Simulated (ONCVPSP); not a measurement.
# neptunium: excitation energies, all-electron against ONCV

* Element: neptunium (Np)
* Generator: ONCVPSP 4.0.1
* Type: optimised norm-conserving Vanderbilt (ONCV)
* Functional: BLYP
* Relativity: fully relativistic
* Frozen core: [Xe] 4f14
* Valence charge: 25
* Reference configuration: 5d10 5f4 6s2 6p6 6d1 7s1.75 7p0.25
* Partial waves: 6s+7s: rc 2.40 bohr, ncon 5, nbas 10, qcut 4.4 1/bohr, 2 projectors; 6p+7p: rc 3.50 bohr, ncon 4, nbas 8, qcut 4.9 1/bohr, 2 projectors; 5d+6d: rc 1.25 bohr, ncon 4, nbas 8, qcut 12.7 1/bohr, 2 projectors; 5f: rc 1.60 bohr, ncon 3, nbas 7, qcut 11.7 1/bohr, 3 projectors, debl 1.8 Ha
* Local potential: polynomial inside 1.10 bohr (lpopt 5, dvloc0 0 Ha)
* Core correction: none

Open shells are filled in proportion to 2j + 1.

Energies are relative to the spin-unpolarised reference configuration 5d10 5f4 6s2 6p6 6d1 7s1.75 7p0.25; without spin polarisation the order of configurations can differ from experiment. Not all tests gave a result: 1 of 4 tests not solved or not reliable.

```tsv
valence configuration	charge	ΔE all-electron (eV)	error AE − PS (meV)
5d10 5f4 6s2 6p6 6d1 7s2 7p0	0	-0.778	0.0
5d10 5f4 6s2 6p6 6d1 7s1 7p0	+1	5.969	+0.2
5d10 5f4 6s1 6p6 6d1 7s2 7p0	+1	53.790	-66
```

Note: ghosts flagged at negative energy: s at -230.3 eV, p3/2 at -98.9 eV, p1/2 at -43.1 eV; no localised positive-energy state flagged. A true bound ghost makes a file unfit for plane-wave use.

Time and hardware: the ONCVPSP run behind this took 12 s of wall time on one thread (processor not recorded).
